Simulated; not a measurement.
A set of 12 reactions (group exchange), with CCSD(T)/CBS values in kJ/mol:

| reaction | ΔE |
| --- | --- |
| `F[SiH2][SnH3]` + `CCC` → `CC[CH2][SnH3]` + `F[SiH3]` | 37.6 |
| `O=C(F)C(F)(F)F` + `CI` → `FC(F)(F)CI` + `O=CF` | -31.4 |
| `O[SiH](O)[CH2][GeH3]` + `C=C[SiH3]` → `C=[C]([SiH3])[GeH3]` + `C[SiH](O)O` | -0.4 |
| `N[Si](O)(O)[TeH]` + `C[BH][GaH2]` → `C[B]([GaH2])[TeH]` + `N[SiH](O)O` | -24.0 |
| `SC[SiH2][SeH]` + `F[SiH2]F` → `F[SiH](F)[SeH]` + `[SiH3]CS` | 0.5 |
| `Cc1cncs1` + `F[SiH2][SiH3]` → `C[SiH2][SiH2]F` + `c1cscn1` | -28.6 |
| `BC(F)([SiH3])[SiH3]` + `O=CS[SiH3]` → `O=C([SiH3])S[SiH3]` + `BC(F)[SiH3]` | 18.7 |
| `FC[SiH2][NH][AlH2]` + `N=C[SiH3]` → `N=[C]([AlH2])[SiH3]` + `N[SiH2]CF` | 141.8 |
| `O[CH2][AlH][Cl]` + `C#CCCF` → `C#C[CH2][AlH][CH2]O` + `FCCl` | 199.3 |
| `N[Si](N)(F)F` + `C=CC(C)(F)Cl` → `C=C[Si](N)(N)F` + `CC(F)(F)Cl` | 184.6 |
| `COB(C)S` + `NCF` → `CB(S)C(N)F` + CH₃OH | 132.9 |
| `F[SiH2]S[SiH2]Cl` + `C1[SiH2][SiH2]1` → `F[SiH2][SiH]1C[SiH2]1` + `S[SiH2]Cl` | 63.8 |

Gas-phase electronic energies from the program, PBE0-D4/def2-TZVP geometries. CCSD(T)/CBS is the MP2 limit (def2-TZVPP, def2-QZVPP) plus CCSD(T) − MP2 in def2-TZVPP, frozen cores. This one scheme is used for every species. Functionals use def2-TZVPP. Elements past krypton have def2 core potentials. For Ga, Ge, I, Se, Sn, Te outer-core shells are correlated without core-valence functions, which leaves a few kJ/mol of doubt a bond. Scalar relativity is left out up to krypton. One conformer a species, not always the lowest. Close contacts that the SMILES don't draw, and that count in the energies: Al···F 2.01 Å in `FC[SiH2][NH][AlH2]`.

(1) Give the mean, mean absolute and largest difference (level minus CCSD(T)/CBS, kJ/mol) for: PBE-D4, r2SCAN-D4, PBE0-D4, ωB97X-V, ωB97M-V, B2PLYP, PBE, PBE0, HF/def2-TZVPP, CCSD/def2-TZVPP, CCSD(T)/def2-TZVPP, MP2/def2-QZVPP, SCS-MP2/def2-QZVPP, MP2/CBS(def2). (Estimate.)

The largest T1 diagnostic in the set is 0.017, for `O=C([SiH3])S[SiH3]` (customary mark 0.02).

CCSD(T)/CBS is a level of theory with its own doubt, and the functionals carry their triple-zeta basis error, so these figures describe this set and don't rank the functionals.

## Answers

(1) Computed: 
```csv
level,mean,mean absolute,largest
PBE-D4,-4.7,9.7,-23.4
r2SCAN-D4,0.0,4.7,-12.4
PBE0-D4,-1.7,6.6,-16.1
ωB97X-V,0.3,4.2,-13.9
ωB97M-V,0.5,4.2,12.4
B2PLYP,-0.1,3.4,5.5
PBE,-5.0,10.5,-23.9
PBE0,-1.8,7.3,-16.5
HF/def2-TZVPP,5.5,6.2,17.0
CCSD/def2-TZVPP,0.6,1.6,3.5
CCSD(T)/def2-TZVPP,-0.6,1.8,-4.2
MP2/def2-QZVPP,1.3,3.3,7.8
SCS-MP2/def2-QZVPP,1.5,2.7,-6.2
MP2/CBS(def2),1.4,3.2,8.9
```

Wall-clock times of runs on species here (4 to 14 atoms): PBE-D4/def2-TZVPP single point (48 runs), 0.5 to 11 s each on 2 to 4 threads, plus one NVIDIA H100 GPU for 3 of the runs; B97M-V/def2-TZVPP single point (36 runs), 1.4 to 23 s each on 2 to 4 threads; MP2/def2-QZVPP single point (40 runs), 3.7 to 60 s each on 2 to 4 threads, plus one NVIDIA H100 GPU for 4 of the runs; PBE0-D4/def2-TZVP vibrational analysis (36 runs), 4.1 s to 6.4 min each on 2 to 4 threads. They ran on various AMD EPYC, Arm Neoverse and Intel Xeon processors (where recorded). Some hosts and some GPUs were shared, and the program was a development build.
